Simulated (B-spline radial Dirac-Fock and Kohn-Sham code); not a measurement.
**Elastic scattering of 202 eV electrons by neutral californium**

Level of theory: relativistic (Dirac) partial waves in the static field of the Dirac-Fock atom with Furness-McCarthy exchange, without polarisation or absorption potentials; a radial B-spline solver. Below a few hundred eV the neglected polarisation potential matters, most of all at small angles.

```tsv
θ (°)	dσ/dΩ (Å²/sr)	Sherman function
0	35.6	0.000
10	6.84	-0.015
20	0.891	-0.056
30	0.913	0.061
40	0.378	0.226
50	0.107	0.270
60	0.171	-0.248
70	0.219	-0.305
80	0.237	-0.165
90	0.256	0.017
100	0.167	0.158
110	0.0325	0.519
120	0.0616	-0.125
130	0.195	-0.125
140	0.171	-0.134
150	0.0364	-0.254
160	0.151	0.021
170	0.559	0.010
180	0.800	0.000
```

The total elastic cross section is 4.91 Å², the first transport cross section 2.13 Å² and the second, weighted with (3/2) sin²θ, 2.44 Å². The mean deflection is ⟨1 − cos θ⟩ = 0.435, and 18 % of the collisions scatter beyond 90°.

On this grid of angles the cross section has minima near 20°, 50°, 110°, 150°, from interference among the few low partial waves with large phase shifts.

Values without a named source are computed, but for edge energies of neutral atoms, which are taken from tables.
